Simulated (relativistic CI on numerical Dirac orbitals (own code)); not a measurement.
# U²⁺: q coefficients

Method of calculation: Dirac-Coulomb-Breit CI, orbitals from a KLI potential per configuration, valence Slater integrals scaled by 0.85, P86 correlation energy added to each configuration, derivatives by finite differences, QED left out (own radial code, finite nucleus).

Configuration list (outside the closed core [Rn]): 5f4, 5f3.6d, 5f2.6d.7s, 5f2.7s2. Levels of other configurations are missing.

With x = (α/α₀)² − 1 an excitation energy changes as ω = ω₀ + qx; K = 2q/ω₀ is the relative enhancement. Terms are leading LS components, so labels can repeat.

Lowest level 5f3.6d 5L°_6.

| Level | ω₀ (cm⁻¹) | q (cm⁻¹) | K |
| --- | --- | --- | --- |
| 5f3.6d 5K°_5 | 1335.7 | 981.7 | 1.47 |
| 5f3.6d 5L°_7 | 3709.0 | 2515 | 1.36 |
| 5f3.6d 5K°_6 | 4662.4 | 3226 | 1.38 |
| 5f3.6d 5H°_3 | 6702.3 | 225.3 | 0.0672 |
| 5f3.6d 5L°_8 | 7437.5 | 4853 | 1.31 |
| 5f3.6d 5K°_7 | 7767.8 | 4830 | 1.24 |
| 5f3.6d 3I°_5 | 7864.0 | 2717 | 0.691 |
| 5f3.6d 3K°_6 | 8026.7 | 1717 | 0.428 |
| 5f3.6d 3P°_0 | 8269.9 | -1639 | -0.396 |
| 5f3.6d 5H°_4 | 8615.1 | 2410 | 0.559 |
| 5f4 5I_4 | 9640.8 | 39810 | 8.26 |
| 5f3.6d 5I°_4 | 10110.6 | 3988 | 0.789 |
| 5f3.6d 3H°_4 | 10637.3 | 2986 | 0.561 |
| 5f3.6d 5G°_3 | 10787.1 | 1712 | 0.317 |
| 5f3.6d 5K°_8 | 10799.3 | 6286 | 1.16 |
| 5f3.6d 5L°_9 | 11103.1 | 6872 | 1.24 |
| 5f3.6d 5G°_2 | 11158.3 | 2623 | 0.47 |
| 5f3.6d 5D°_1 | 11640.6 | 1325 | 0.228 |
| 5f3.6d 3L°_7 | 12093.7 | 3290 | 0.544 |
| 5f4 5I_5 | 12097.3 | 41490 | 6.86 |
| 5f3.6d 5H°_5 | 12156.1 | 4567 | 0.751 |
| 5f3.6d 5D°_2 | 12427.1 | 1463 | 0.235 |
| 5f3.6d 3I°_6 | 12506.6 | 5140 | 0.822 |

For a near-neutral ion this model can misplace configurations by up to about 10,000 cm⁻¹ (more where the count of f electrons changes) and terms by 10 to 25 % of their spread. Rates follow the energies as ν³ (E1, M1) or ν⁵ (E2), so they and the lifetimes can be off by large factors. The fine structure of a lone outer electron comes out too small, for d and f at times inverted, and misplaced configurations move strength between like terms. The computed lowest level isn't the tabulated ground level, which NIST ASD gives as 5f4 5I4.
